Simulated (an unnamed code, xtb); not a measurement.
One start relaxed at several levels (xtb for GFN2-xTB, else the unnamed code in def2-TZVP with def2 ECPs; the unnamed code runs restricted): Mo(O)F4 (intended: SMILES [O]=[Mo]([F])([F])([F])[F]), bond Mo1-F4 stretched by 0.9 A.

```xyz
6

Mo     0.1726     0.0338    -0.0940
O      1.0234     1.3883    -0.2925
F     -0.7545    -1.4433     0.1281
F     -1.8159     1.1671     1.3037
F     -0.0666    -0.2880    -1.8300
F      1.4408    -0.8579     0.7844
```
Charge 0, spin multiplicity 1.

Bonds are judged by distance (1.2 times the sum of covalent radii, 1.32 for bridging hydrogen, 1.5 where pieces are held stiffly; atoms across a flat four-ring of two O, N, S or halogen bridges, and doubly bridged s-block atoms, are not joined).

```
level     first stationary point  lowering from it (kcal/mol)  final structure  point group  F–Mo bonds (Å)  Mo–O bonds (Å)  lowest mode (cm⁻¹)  rough cost (core-s, shared machine)
--------  ----------------------  ---------------------------  ---------------  -----------  --------------  --------------  ------------------  -----------------------------------
GFN2-xTB                 minimum                          0.0       same bonds          C3v  1.758 to 1.781           1.611                 112                                    -
PBE                      minimum                          0.0       same bonds          C3v  1.831 to 1.927           1.698                  65                                  200
PBE0                     minimum                          0.0       same bonds          C3v               …               …                  57                                  300
```

Problem. Estimate the withheld PBE0 entries.

Solution. 
- PBE0, F–Mo bonds (Å): 1.807 to 1.904
- PBE0, Mo–O bonds (Å): 1.668

PBE: Another start of this set ends 18.8 kcal/mol lower at this level (same bonds; that end against this one: F–Mo 1.86 against 1.83/1.93 Å; sorted bond angles differing by up to 75°; C4v).
PBE0: Another start of this set ends 19.9 kcal/mol lower at this level (same bonds; that end against this one: F–Mo 1.83 against 1.81/1.90 Å; sorted bond angles differing by up to 74°; C4v).
